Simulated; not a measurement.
Gas-phase electronic energies from the program, PBE0-D4/def2-TZVP geometries. CCSD(T)/CBS is the MP2 limit (def2-TZVPP, def2-QZVPP) plus CCSD(T) − MP2 in def2-TZVPP, frozen cores. This one scheme is used for every species. DFT in def2-TZVPP. For Se outer-core shells are correlated without core-valence functions, which leaves a few kJ/mol of doubt a bond. Scalar relativity is left out up to krypton. One conformer a species, not always the lowest.

`OP[SiH2][SeH]` + `C#CC` → `C#CC[SeH]` + `OP[SiH3]`  (formal exchange of groups at the Se–Si bond)

`OP[SiH2][SeH]`:

```xyz
9

O    -0.534   -1.307   -1.541
P     0.123    0.210   -1.380
Si   -0.304    0.566    0.810
Se    1.114   -0.682    2.088
H     0.091   -1.878   -1.994
H    -1.001    0.980   -1.803
H    -0.140    2.023    1.063
H    -1.658    0.121    1.228
H     2.308   -0.034    1.529
```

`C#CC`:

```xyz
7

C     1.364   -0.566    0.843
C     0.401   -0.166    0.248
C    -0.761    0.316   -0.470
H     2.218   -0.920    1.370
H    -1.476    0.780    0.213
H    -0.476    1.060   -1.218
H    -1.269   -0.504   -0.985
```

`C#CC[SeH]`:

```xyz
8

C     0.240    2.075   -0.373
C     0.196    0.877   -0.315
C     0.130   -0.560   -0.223
Se   -0.860   -1.058    1.410
H     0.284    3.137   -0.432
H     1.129   -0.990   -0.163
H    -0.394   -0.979   -1.082
H    -0.725   -2.503    1.178
```

`OP[SiH3]`:

Z-matrix (Å, degrees):
```
Si
P 1 2.260
H 1 1.487 2 112.7
H 1 1.486 2 109.2 3 -121.7
H 1 1.488 2 106.5 3 120.4
O 2 1.666 1 99.0 3 45.3
H 2 1.427 1 92.7 3 -54.8
H 6 0.960 2 109.1 1 143.7
```

| species | revPBE-D4 energy (Eh) |
| --- | --- |
| `OP[SiH2][SeH]` | -3110.39633 |
| `C#CC` | -116.67741 |
| `C#CC[SeH]` | -2518.03125 |
| `OP[SiH3]` | -708.99782 |

Q: Work out ΔE.

A: ΔE = (-2518.03125) + (-708.99782) − (-3110.39633) − (-116.67741) = 0.04467 Eh = +117.3 kJ/mol. CCSD(T)/CBS gives +121.6 kJ/mol.

Largest T1 diagnostic among the species: 0.013.

From BLYP to BHLYP (50 % exact exchange), in def2-TZVPP and without D4, ΔE moves by +8.0 kJ/mol. Leaving LDA and LC-ωPBE aside and taking each functional with its dispersion term where it has one, the values, not all of them listed here, spread over 13.5 kJ/mol, from BLYP-D4 to r2SCAN0-D4. At CCSD(T), def2-SVP lies −6.8 kJ/mol from the extrapolated value and def2-TZVPP −7.1 kJ/mol.

Wall times of runs on species here (7 to 9 atoms): BLYP-D4/def2-TZVPP single point (4 runs), 0.6 to 2.6 s each; PBE-D4/def2-TZVPP single point (4 runs), 0.7 to 3.1 s each; PBE0-D4/def2-TZVPP single point (4 runs), 0.75 to 3.7 s each; r2SCAN0-D4/def2-TZVPP single point (4 runs), 1.4 to 6 s each; PBE0-D4/def2-TZVP relaxation (4 runs), 4.9 s to 1.7 min each; PBE0-D4/def2-TZVP vibrational analysis (4 runs), 21 s to 2.4 min each. They ran on 2 to 4 threads of Arm Neoverse V1 or Intel Xeon at 2.6 GHz. The hosts were shared, so the times are rough. The program was a development build.
